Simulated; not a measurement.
Cd V, 44 electrons, occupied as [Ar] 3d10 4s2 4p5 4d8 5d1 (not the ground configuration). Method: non-relativistic Kohn-Sham, PBEsol, spin-polarised, spherical densities, point nucleus; open shells are filled with parallel spins first (spin-orbit coupling, left out, can overturn this in heavy ions); relativity is left out, which matters for an element this heavy; computed with a radial shooting solver on a logarithmic mesh with Libxc functionals.

Radial electron density D(r) = 4 pi r^2 rho(r):

r (bohr),D(r) (e/bohr),spin D(r)
0.00446,12.64,-0.0000345
0.005948,19.50,0.0000765
0.007934,28.70,0.000495
0.01058,39.70,0.00178
0.01411,50.63,0.00530
0.01898,58.45,0.0144
0.02531,59.66,0.0342
0.03376,55.23,0.0722
0.04502,52.12,0.132
0.06005,58.74,0.200
0.08009,72.36,0.244
0.1077,75.89,0.274
0.1436,62.18,0.429
0.1915,53.34,0.816
0.2555,60.92,0.996
0.3407,56.47,0.393
0.4545,31.21,0.0535
0.6061,17.54,1.64
0.815,19.38,3.60
1.087,15.02,3.08
1.45,6.230,1.34
1.934,1.592,0.498
2.579,0.5939,0.467
3.44,0.3610,0.355
4.625,0.09713,0.0971
6.168,0.008408,0.00841
8.227,0.0001561,0.000156

D(r) has 4 maxima, at r = 0.0230, 0.0978, 0.283, 0.835 bohr, and minima at 0.0440, 0.189, 0.631 bohr, inside which lie 2.02, 11.33, 29.07 electrons.

Run time: the run behind this took 0.22 s of wall time on one thread (processor not recorded).
